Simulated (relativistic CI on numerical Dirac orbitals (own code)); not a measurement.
Calculated levels, Lr V

Method of calculation: Dirac-Coulomb-Breit CI, KLI orbitals optimised for each configuration, a model potential for QED, valence Slater integrals scaled by 0.85, P86 correlation energy added to each configuration (own radial code, finite nucleus).

Configurations in the expansion (outside the closed core [Xe] 4f14 5d10 6s2): 5f¹³6p⁶, 5f¹²6p⁶6d, 5f¹⁴6p⁵, 5f¹²6p⁶7s, 5f¹³6p⁵6d, 5f¹²6p⁶5g, 5f¹²6p⁶7p, 5f¹³6p⁵6f, 5f¹³6p⁵7s, 5f¹²6p⁶8s, 5f¹²6p⁶7d, 5f¹²6p⁶6f, 5f¹²6p⁶8p, 5f¹²6p⁶9s, 5f¹²6p⁶7f, 5f¹³6p⁵7p, 5f¹²6p⁶8d, 5f¹²6p⁶9p, 5f¹¹6p⁶6d7p, 5f¹³6p⁵8s, 5f¹³6p⁵7d, 5f¹¹6p⁶7s7p, 5f¹³6p⁵8p, 5f¹³6p⁵5g, 5f¹³6p⁵9s. Double excitations out of closed p, d and f shells are left out; levels of such configurations are missing from the list, as are those of other unlisted configurations, and high levels can miss mixing partners.

The lowest level is 5f¹³6p⁶ ²F°7/2, with 100 % of that term; Hund's rules for 5f¹³6p⁶ give ²F° with J = 7/2, in agreement.

| No. | Configuration | Term | J | E (eV) | % | Next component (%) |
| --- | --- | --- | --- | --- | --- | --- |
| 1 | 5f¹³6p⁶ | ²F° | 7/2 | 0.0000 | 100 |  |
| 2 | 5f¹³6p⁶ | ²F° | 5/2 | 2.5424 | 100 |  |
| 3 | 5f¹⁴6p⁵ | ²P° | 3/2 | 14.9289 | 100 |  |
| 4 | 5f¹²(3H)6d | ⁴F | 9/2 | 15.5820 | 74 | 15 ⁴G |
| 5 | 5f¹²(3H)6d | ²K | 15/2 | 16.2588 | 52 | 36 ⁴K |
| 6 | 5f¹²(3H)6d | ⁴G | 11/2 | 16.3467 | 58 | 23 ⁴H |
| 7 | 5f¹²(3F)6d | ⁴F | 7/2 | 16.3610 | 33 | 26 ²F |
| 8 | 5f¹²(1G)6d | ²F | 5/2 | 16.6175 | 31 | 23 ⁴D |
| 9 | 5f¹²(3H)6d | ⁴H | 13/2 | 16.8145 | 35 | 32 ⁴I |
| 10 | 5f¹²(1G)6d | ²H | 9/2 | 16.8828 | 25 | 24 ⁴G |
| 11 | 5f¹²(1G)6d | ²I | 11/2 | 16.9953 | 27 | 26 ²H |
| 12 | 5f¹²(3H)6d | ⁴K | 17/2 | 17.2718 | 96 | 4 ²L |
| 13 | 5f¹²(3H)6d | ⁴F | 7/2 | 17.6518 | 44 | 30 ²F |
| 14 | 5f¹²(1D)6d | ²D | 3/2 | 17.6977 | 63 | 17 ⁴D |
| 15 | 5f¹²(3F)6d | ⁴H | 13/2 | 17.8153 | 50 | 34 ²I |
| 16 | 5f¹²(1D)6d | ²F | 5/2 | 17.8474 | 34 | 26 ⁴P |
| 17 | 5f¹²(3H)6d | ²G | 9/2 | 17.8646 | 29 | 26 ⁴F |
| 18 | 5f¹²(3H)6d | ²H | 11/2 | 17.8967 | 45 | 37 ⁴G |
| 19 | 5f¹²(3H)6d | ⁴I | 15/2 | 17.9099 | 82 | 17 ²K |
| 20 | 5f¹²(1G)6d | ²F | 7/2 | 18.1491 | 27 | 24 ⁴D |
| 21 | 5f¹²(3H)6d | ²H | 11/2 | 18.1580 | 34 | 33 ⁴G |
| 22 | 5f¹²(3F)6d | ²G | 9/2 | 18.2811 | 37 | 29 ⁴F |
| 23 | 5f¹²(3H)6d | ²F | 7/2 | 18.4427 | 27 | 24 ²G |
| 24 | 5f¹²(3F)6d | ⁴F | 5/2 | 18.4453 | 34 | 23 ⁴G |
| 25 | 5f¹²(1G)6d | ²D | 3/2 | 18.5968 | 37 | 29 ²P |
| 26 | 5f¹²(3H)6d | ⁴H | 13/2 | 18.6191 | 56 | 29 ²I |
| 27 | 5f¹²(3H)6d | ⁴K | 13/2 | 18.7124 | 56 | 26 ²I |
| 28 | 5f¹²(1G)6d | ²F | 5/2 | 18.8652 | 29 | 27 ⁴F |
| 29 | 5f¹²(1G)6d | ²G | 7/2 | 18.9300 | 29 | 26 ²F |
| 30 | 5f¹²(1D)6d | ²P | 1/2 | 19.0141 | 43 | 22 ⁴D |
| 31 | 5f¹²(3H)6d | ²G | 9/2 | 19.0404 | 42 | 42 ⁴H |
| 32 | 5f¹²(1D)6d | ²D | 5/2 | 19.1672 | 35 | 30 ⁴D |
| 33 | 5f¹²(3F)6d | ⁴D | 3/2 | 19.2124 | 44 | 36 ⁴F |
| 34 | 5f¹²(3H)6d | ⁴I | 11/2 | 19.2177 | 39 | 31 ²H |
| 35 | 5f¹²(3H)7s | ⁴H | 13/2 | 19.3238 | 92 | 3 ²I |
| 36 | 5f¹²(3F)6d | ⁴G | 7/2 | 19.3791 | 40 | 23 ²F |
| 37 | 5f¹²(3H)7s | ²H | 11/2 | 19.3937 | 24 | 20 5f¹²6p⁶6d ²I |
| 38 | 5f¹²(3F)6d | ²G | 9/2 | 19.4621 | 32 | 26 ²H |
| 39 | 5f¹²(3H)7s | ²H | 11/2 | 19.5302 | 37 | 20 ⁴H |
| 40 | 5f¹²(1D)6d | ²F | 7/2 | 19.5341 | 37 | 14 ⁴D |
| 41 | 5f¹²(3F)7s | ⁴F | 9/2 | 19.6642 | 37 | 22 ²G |
| 42 | 5f¹²(3F)6d | ⁴H | 9/2 | 19.7868 | 34 | 27 ²G |
| 43 | 5f¹²(3F)7s | ²F | 7/2 | 19.8723 | 24 | 22 ²G |
| 44 | 5f¹²(3H)6d | ⁴K | 15/2 | 19.8904 | 62 | 30 ²K |
| 45 | 5f¹²(3H)6d | ⁴G | 7/2 | 19.9217 | 30 | 15 ⁴F |

Energies count from the lowest computed level; ° marks odd parity. Percentages are summed over parent terms; the parents shown are those of the largest component, closed shells are left out there.

The mean weight of the leading LS term, summed over parents, in these 45 levels is 47 %, and that of the leading jj configuration (from the same eigenvectors) 78 %, so jj coupling describes them better and the LS labels are nominal.

At this charge configurations can still be misplaced by up to about 7 % of their energy. Levels and lines within the n = 5 or 6 shells can be off by up to 10 % or somewhat more, and those that change n by about 2 %, since core polarisation is missing. Levels that differ in their count of f electrons can be misplaced by several ten thousand cm⁻¹, since the correlation energy of f electrons is missing or only estimated; rates across such gaps can be off by orders of magnitude.

LS names give the leading component of a level, which can be under half, so a name can repeat, a term be missing and a line seem to break the LS rules.

Cost: the calculation behind this took 7.2 s (wall time) on one thread of Intel Xeon 6975P-C (Granite Rapids). The host was shared, so the time is rough.
